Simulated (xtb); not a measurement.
Be(I)(iPr) (C3H7BeI), SMILES C[CH](C)[Be][I]. All values are semi-empirical tight-binding results from xtb (GFN2-xTB unless named), good for trends rather than for accurate numbers. Geometry: GFN2-xTB. The structure was generated by enumeration; whether it is a known compound was not checked. Other conformers were not sampled.

For metal compounds this method's bond lengths and energies can be far off.

```
Item                                           Value
-------------------------------------  -------------
point group as xtb finds it                       Cs
orbital gap                                  4.80 eV
zero-point energy                      58.9 kcal/mol
G − E(el) at 298.15 K (modified RRHO)  37.7 kcal/mol
```
